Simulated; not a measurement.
Program: an electronic-structure code. Geometries: PBE0-D4/def2-TZVP. ΔE: electronic, gas phase. CCSD(T)/CBS is the MP2 limit (def2-TZVPP, def2-QZVPP) plus CCSD(T) − MP2 in def2-TZVPP, frozen cores. Functionals use def2-TZVPP. B3LYP here is the variant with VWN-RPA as its local correlation; programs differ in this. For Ge outer-core shells are correlated without core-valence functions, which leaves a few kJ/mol of doubt a bond. Scalar relativity is left out up to krypton. One conformer a species, not always the lowest.

Consider the substitution at a C–C bond: `CCCCCCC` + `C[O][GeH]([OH])[F]` → `C[O][GeH]([F])[O]C` + `CCCCCC`.

**Question.** Is it downhill or uphill in electronic energy at CCSD(T)/CBS, and by how much? (Estimate.)

**Answer.** The calculation gave: Uphill: ΔE = +0.64 eV.

**Question.** What do these levels give: B3LYP-D4, B2PLYP, HF/def2-TZVPP, CCSD/def2-TZVPP, SCS-MP2/def2-QZVPP, MP2/CBS(def2)? (Estimate.)

**Answer.** Computed: B3LYP-D4 0.55, B2PLYP 0.61, HF/def2-TZVPP 0.59, CCSD/def2-TZVPP 0.62, SCS-MP2/def2-QZVPP 0.64, MP2/CBS(def2) 0.69 eV.

Largest T1 diagnostic among the species: 0.012.

The D4 term adds −0.05 eV with B3LYP and −0.03 eV with PBE0; it sums over pairs of atoms, weighted by their polarisabilities, and B3LYP, whose exchange is more repulsive, gets the larger term.

Wall-clock times of runs on species here (10 to 23 atoms): PBE0-D4/def2-TZVPP single point (4 runs), 1.7 to 4 s each on 2 to 3 threads, plus one NVIDIA H100 GPU for 3 of the runs; PBE0-D4/def2-TZVP relaxation (4 runs), 17 to 46 s each on one NVIDIA H100 GPU, with 2 to 3 threads. The processor was AMD EPYC 7R13 (where recorded). Some hosts and some GPUs were shared, and the program was a development build.
